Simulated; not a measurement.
Exchange energies: the exact (Fock) value of the Kohn-Sham orbitals and density-functional approximations, as 100 (|E| - |E exact|)/|E exact|, negative where the magnitude is too small. Species: He+ 1s1; F2+ [He] 2s2 2p3; Tc [Kr] 4d5 5s2; Yb2+ [Xe] 4f14; Lr3+ [Rn] 5f14. Method: non-relativistic Kohn-Sham, PBE, spin-polarised, spherical densities, point nucleus; computed with a radial shooting solver on a logarithmic mesh with Libxc functionals. Every spin shell is full or empty, so the densities are truly spherical. Functionals are evaluated on that one density, not self-consistently.

functional,He+,F2+,Tc,Yb2+,Lr3+
exact (hartree),-0.618988,-9.18532,-124.292,-275.590,-519.344
LDA,-14.13,-10.26,-5.15,-3.81,-3.36
PBEsol,-6.17,-4.40,-2.37,-1.65,-1.59
revPBE,-0.41,-0.06,-0.24,+0.01,-0.24
PW91,-1.57,-0.47,+0.03,+0.31,+0.06
PW86,-0.11,+0.49,-0.07,-0.07,-0.45
OPTX,-0.44,-0.07,+1.08,+1.99,+2.22
SOGGA,-6.39,-4.49,-2.38,-1.66,-1.60
G96,-0.25,-0.10,+0.35,+0.72,+0.50
EV93,+3.99,+2.62,-0.16,-0.20,-0.55
APBE,-0.32,+0.48,+0.38,+0.54,+0.22
TPSS,+0.11,+0.28,-0.20,-0.14,-0.46
r2SCAN,+0.11,-0.10,-0.06,+0.04,-0.22
MS2,+0.15,+0.27,-0.50,-0.41,-0.66
Tao-Mo,+0.15,+0.14,-0.74,-0.58,-0.80
TASK,+0.11,-2.59,-2.34,-1.77,-1.62

Cost: 5 timed runs behind this needed 0.09 to 0.48 s of wall time each (median 0.3 s), on one thread (processor not recorded).
